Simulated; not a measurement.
All-electron atom: Fr3+ in [Hg] 6p2 5f2 (not the ground configuration).

Calculated with a radial shooting solver on a logarithmic mesh with Libxc functionals: Dirac Kohn-Sham, LDA (Slater exchange, VWN5 correlation), spin-unpolarised, spherical densities, point nucleus; open shells fill j = l - 1/2 first.

Energy parts (hartree):
part                       energy
total                 -24312.7603
kinetic                29002.9469
electron-nucleus      -62032.2178
Hartree                 9135.9887
exchange-correlation    -419.4781

Orbitals (lengths in bohr, moments of r in powers of bohr):
| orbital | occ. | eigenvalue (hartree) | <r^2> |
|---|---|---|---|
| 1s1/2 | 2 | -3717.676 | 0.0003055 |
| 2s1/2 | 2 | -680.2855 | 0.004544 |
| 2p1/2 | 2 | -654.8558 | 0.003166 |
| 2p3/2 | 4 | -548.0142 | 0.004339 |
| 3s1/2 | 2 | -168.5047 | 0.02940 |
| 3p1/2 | 2 | -156.9691 | 0.02656 |
| 3p3/2 | 4 | -132.7284 | 0.03279 |
| 3d3/2 | 4 | -114.0706 | 0.02478 |
| 3d5/2 | 6 | -109.0173 | 0.02645 |
| 4s1/2 | 2 | -41.48177 | 0.1385 |
| 4p1/2 | 2 | -36.38415 | 0.1393 |
| 4p3/2 | 4 | -30.24194 | 0.1687 |
| 4d3/2 | 4 | -22.01139 | 0.1712 |
| 4d5/2 | 6 | -20.86878 | 0.1809 |
| 4f5/2 | 6 | -10.09546 | 0.1838 |
| 4f7/2 | 8 | -9.81517 | 0.1891 |
| 5s1/2 | 2 | -9.10255 | 0.6290 |
| 5p1/2 | 2 | -7.22597 | 0.6989 |
| 5p3/2 | 4 | -5.89867 | 0.8547 |
| 5d3/2 | 4 | -3.19748 | 1.177 |
| 5d5/2 | 6 | -3.01364 | 1.254 |
| 5f5/2 | 2 | -0.60885 | 5.907 |
| 5f7/2 | 0 | -0.59969 | 6.146 |
| 6s1/2 | 2 | -2.00068 | 3.290 |
| 6p1/2 | 2 | -1.50552 | 4.200 |
| 6p3/2 | 0 | -1.30481 | 5.172 |

The highest occupied level is 5f5/2 at -16.568 eV. The configuration is held as typed, so some empty levels lie below it. The density falls to 0.001 e/bohr^3 at r = 3.97 bohr.

Cost: the run behind this took 0.28 s on one thread of Arm Neoverse N1. The host was shared with other jobs.
